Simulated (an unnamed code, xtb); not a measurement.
One start relaxed at several levels (xtb for GFN2-xTB, else the unnamed code in def2-TZVP; the unnamed code runs unrestricted): CH7Si2 (intended: SMILES [SiH2]C[SiH3]), torsions set: Si1-C2-Si3-H8 = 0 deg, H4-Si1-C2-Si3 = 180 deg.

```xyz
10

Si    -0.4239     1.4856    -0.9006
C      0.5363    -0.0918    -0.4657
Si     0.0396    -0.8672     1.1945
H     -0.0169     2.0560    -2.1838
H     -1.8686     1.3171    -0.8092
H      0.3887    -0.8254    -1.2619
H      1.6046     0.1303    -0.4534
H     -1.0179    -0.0708     1.8300
H      1.2020    -0.9024     2.0844
H     -0.4435    -2.2315     0.9656
```
Charge 0, spin multiplicity 2.

Bonds are judged by distance (1.2 times the sum of covalent radii, 1.32 for bridging hydrogen, 1.5 where pieces are held stiffly; atoms across a flat four-ring of two O, N, S or halogen bridges, and doubly bridged s-block atoms, are not joined).

The multiplicity alone is fixed; the levels may sit in different spatial states.

```json
[
 {"level": "GFN2-xTB", "first stationary point": "minimum", "lowering from it (kcal/mol)": "0.0", "final structure": "same bonds", "point group": "C1", "C–Si bonds (Å)": "1.897 to 1.899", "C–H bonds (Å)": "1.090 to 1.093", "Si–H bonds (Å)": "1.459 to 1.467", "lowest mode (cm⁻¹)": "105", "rough cost (core-s, shared machine)": "-"},
 {"level": "PBE", "first stationary point": "minimum", "lowering from it (kcal/mol)": "0.0", "final structure": "same bonds", "point group": "C1", "C–Si bonds (Å)": "1.887 to 1.888", "C–H bonds (Å)": "1.102 to 1.104", "Si–H bonds (Å)": "1.496 to 1.501", "lowest mode (cm⁻¹)": "82", "rough cost (core-s, shared machine)": "300"},
 {"level": "B3LYP (VWN5)", "first stationary point": "minimum", "lowering from it (kcal/mol)": "0.0", "final structure": "same bonds", "point group": "C1", "C–Si bonds (Å)": "1.882 to 1.885", "C–H bonds (Å)": "1.094 to 1.097", "Si–H bonds (Å)": "1.483 to 1.488", "lowest mode (cm⁻¹)": "87", "rough cost (core-s, shared machine)": "300"}
]
```

GFN2-xTB: Another start of this set ends 0.29 kcal/mol lower at this level (same bonds; that end against this one: another conformation, H–Si–C–Si torsions 59/61/65/179° against 59/61/173/178°; Cs).
GFN2-xTB: This xTB method has no spin polarisation; the multiplicity only sets the occupations.
PBE: Another start of this set ends 1.19 kcal/mol lower at this level (same bonds; that end against this one: another conformation, H–Si–C–Si torsions 60/61/180° against 55/65/66/171/175°; Cs).
PBE, B3LYP (VWN5): At the end point <S²> = 0.75.
B3LYP (VWN5): Another start of this set ends 1.01 kcal/mol lower at this level (same bonds; that end against this one: another conformation, H–Si–C–Si torsions 60/61/180° against 57/63/65/172/176°; Cs).
